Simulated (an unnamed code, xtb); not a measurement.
One start relaxed at several levels (xtb for GFN2-xTB, else the unnamed code in def2-TZVP; the unnamed code runs restricted): O3Ti2, start arrangement: trigonal bipyramid, atoms in the order Ti-O-O-O-Ti.

```xyz
5

Ti    -0.0629     0.8773    -0.8053
O     -0.9492    -0.2607     0.6731
O      1.0121    -0.6165     0.1321
O      0.5234     1.1094     1.1677
Ti    -0.5234    -1.1094    -1.1677
```
Charge 0, spin multiplicity 1.

The start has about Cs symmetry, which a relaxation tends to keep; saddle points are then followed down their imaginary modes, and whether a run stops on one can hang on numerical noise. Bonds are judged by distance (1.2 times the sum of covalent radii, 1.32 for bridging hydrogen, 1.5 where pieces are held stiffly; atoms across a flat four-ring of two O, N, S or halogen bridges, and doubly bridged s-block atoms, are not joined).

```tsv
level	first stationary point	lowering from it (kcal/mol)	final structure	point group	O–Ti bonds (Å)	lowest mode (cm⁻¹)	rough cost (core-s, shared machine)
GFN2-xTB	first-order saddle, 254i cm⁻¹	13.5	three-dimensional, 5 bonds (2 O with 1 neighbour, 1 O with 2 neighbours, 1 Ti with 2 neighbours, 1 Ti with 4 neighbours)	Cs	1.648 to 2.198	103	-
B3LYP (VWN5)-D3(BJ)	minimum	0.0	three-dimensional, 5 bonds (1 O with 1 neighbour, 2 O with 2 neighbours, 1 Ti with 2 neighbours, 1 Ti with 3 neighbours)	Cs	1.625 to 1.895	94	200
```

The multiplicity was held at 1; other spin states were not compared, and one may lie lower.
GFN2-xTB: Another start of this set ends 1.75 kcal/mol lower at this level (three-dimensional, 5 bonds (2 O with 1 neighbour, 1 O with 2 neighbours, 2 Ti with 3 neighbours); C2).
B3LYP (VWN5)-D3(BJ): Another start of this set ends 9.08 kcal/mol lower at this level (three-dimensional, 7 bonds (3 O with 2 neighbours, 2 Ti with 4 neighbours); D3h).
